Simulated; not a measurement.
## One step, several reactants

1,2-elimination, with the central atom changed down its group and all else kept; in the first member these bonds form or tighten: H–N; these break or loosen: B–N, H–N.

Gas-phase electronic energies, without zero-point energy, by CCSD(T) at an estimated basis limit (MP2 extrapolated from triple and quadruple zeta, plus CCSD(T) − MP2 in triple zeta); the program, def2-TZVPP and QZVPP, frozen cores, on PBE0-D4/def2-TZVP structures. Extrapolation: Hartree–Fock as exp(−7.88 √X), correlation as X^−2.97. All energies, in eV, count from the reactant; the end structure is reached by relaxing down from the saddle. Brackets give SMILES, or, where every atom is bracketed, only which atoms are joined. Steps whose reference was doubtful or whose search ended elsewhere are left out.

| reactants | products | saddle | end structure | saddle by PBE0-D4/TZ |
| --- | --- | --- | --- | --- |
| CH₇BN₂ ([CH3][B]([NH2])[NH2]) | CH₄BN ([CH3][B][NH]) + NH₃, still joined by a dative B–N bond | 2.564 | 2.031 | 2.481 |
| CH₇AlN₂ ([CH3][Al]([NH2])[NH2]) | CH₄AlN ([CH3][Al][NH]) + NH₃, still joined by a dative Al–N bond | ? | 2.306 | 2.396 |
| CH₇GaN₂ ([CH3][Ga]([NH2])[NH2]) | CH₄GaN ([CH3][Ga][NH]) + NH₃, still joined by a dative Ga–N bond | 2.218 | 1.809 | 2.111 |

What is the height of the saddle for CH₇AlN₂ ([CH3][Al]([NH2])[NH2])? (An estimate is asked for; the value comes from the calculation.)

The calculation gives: 2.510 eV relative to the reactant, between the members at 2.218 and 2.564.

How do the PBE0-D4 saddles lie against the coupled-cluster estimate?

All lower, by 0.083 to 0.114 eV.

T1 diagnostic: at most 0.017. The filled d shells of Ga are correlated in sets not built for that, so values that involve them are less sure.

For scale, one of the runs: CCSD(T)/def2-TZVPP, 239 basis functions, launched by `dft run in.yaml --threads 4 --pin off --events-out ev --progress --plain --max-ram 9574MiB`. The run took 2.2 min on 4 CPU threads of an Arm Neoverse V2 (shared host), with 4.7 GiB of host memory at its peak.
